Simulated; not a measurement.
The numbers below are computed, except where a source is named.
Species: the bromine ion Br+. Configuration: [Ar] 3d9.75 4s2 4p4 4f0.25 (fractional occupations, a model configuration).

Code: a radial shooting solver on a logarithmic mesh with Libxc functionals. Model: scalar-relativistic Kohn-Sham, exchange-only LDA, spin-polarised, spherical densities, point nucleus; open shells are filled with parallel spins first.

Energy parts (eV):
| part | energy |
|---|---|
| total | -70718.424 |
| kinetic | 72287.446 |
| electron-nucleus | -170232.566 |
| Hartree | 29540.802 |
| exchange | -2314.106 |

Orbitals (lengths in bohr, moments of r in powers of bohr; r(max) is where P^2 peaks):
| orbital | occ. | eigenvalue (eV) | <1/r> | <r^4> | r(max) |
|---|---|---|---|---|---|
| 1s up | 1 | -13310.93 | 35.61 | 0.00001568 | 0.02795 |
| 1s down | 1 | -13310.77 | 35.61 | 0.00001568 | 0.02795 |
| 2s up | 1 | -1746.542 | 7.884 | 0.003120 | 0.1595 |
| 2s down | 1 | -1746.159 | 7.885 | 0.003118 | 0.1594 |
| 2p up | 3 | -1543.779 | 7.723 | 0.002258 | 0.1275 |
| 2p down | 3 | -1543.417 | 7.724 | 0.002257 | 0.1275 |
| 3s up | 1 | -252.5356 | 2.595 | 0.1949 | 0.4842 |
| 3s down | 1 | -251.8970 | 2.595 | 0.1944 | 0.4842 |
| 3p up | 3 | -188.5134 | 2.446 | 0.2349 | 0.4806 |
| 3p down | 3 | -187.8479 | 2.446 | 0.2337 | 0.4807 |
| 3d up | 5 | -82.3006 | 2.163 | 0.3945 | 0.4283 |
| 3d down | 4.75 | -81.5478 | 2.167 | 0.3862 | 0.4283 |
| 4s up | 1 | -32.9529 | 0.8284 | 13.64 | 1.390 |
| 4s down | 1 | -30.7538 | 0.8302 | 13.95 | 1.383 |
| 4p up | 3 | -19.6680 | 0.6902 | 29.28 | 1.593 |
| 4p down | 1 | -17.5222 | 0.6834 | 32.19 | 1.593 |
| 5s up | 0 | -6.3113 | 0.2848 | 876.9 | 3.939 |
| 5s down | 0 | -5.5552 | 0.2758 | 925.9 | 4.078 |
| 4d up | 0 | -4.6277 | 0.3554 | 597.2 | 2.748 |
| 4d down | 0 | -3.4684 | 0.3125 | 928.5 | 3.151 |
| 4f up | 0.25 | -1.5657 | 0.08975 | 41250 | 11.44 |
| 4f down | 0 | -0.9145 | 0.07367 | 121700 | 13.72 |

The highest occupied level is 4f up at -1.566 eV. The configuration is held as typed, so some empty levels lie below it. Summed over all electrons, <r^2> = 72.95 bohr^2, which gives a Langevin (diamagnetic) susceptibility term of -57.8 x 10^-6 cm^3/mol. Spin moment in Bohr magnetons: 2.5. The density falls to 0.001 e/bohr^3 at r = 3.76 bohr.

The run behind this took 0.17 s (wall time) on one thread (processor not recorded).
